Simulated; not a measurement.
Spin polarisation of the 7p5 shell in Ts. Start: [Rn] 5f14 6d10 7s2 7p(up 2.5, down 2.5); electrons of 7p are moved from spin down to spin up, other shells keep equal spins. Method: scalar-relativistic Kohn-Sham, LDA (Slater exchange, Perdew-Wang correlation), spin-polarised, spherical densities, point nucleus; computed with a radial shooting solver on a logarithmic mesh with Libxc functionals.

| moment (Bohr magnetons) | E - E(0) (eV) | e(7p up) (eV) | e(7p down) (eV) | 7s down minus up (eV) | 6d down minus up (eV) |
|---|---|---|---|---|---|
| 0 | 0.000 | -6.343 | -6.343 | 0.000 | 0.000 |
| 0.25 | -0.007 | -6.396 | -6.288 | 0.078 | 0.031 |
| 0.5 | -0.027 | -6.447 | -6.231 | 0.156 | 0.062 |
| 0.75 | -0.061 | -6.496 | -6.172 | 0.235 | 0.093 |
| 1 | -0.108 | -6.543 | -6.111 | 0.313 | 0.124 |

At moment 1 the spin-polarisation energy is -0.108 eV and the 7p exchange splitting 0.432 eV, that is 0.432 eV per Bohr magneton; E = -I m^2/4 would give I = 0.431 eV.

Time and hardware: 5 timed runs behind this needed 0.47 to 0.67 s of wall time each (median 0.57 s), on one thread (processor not recorded).
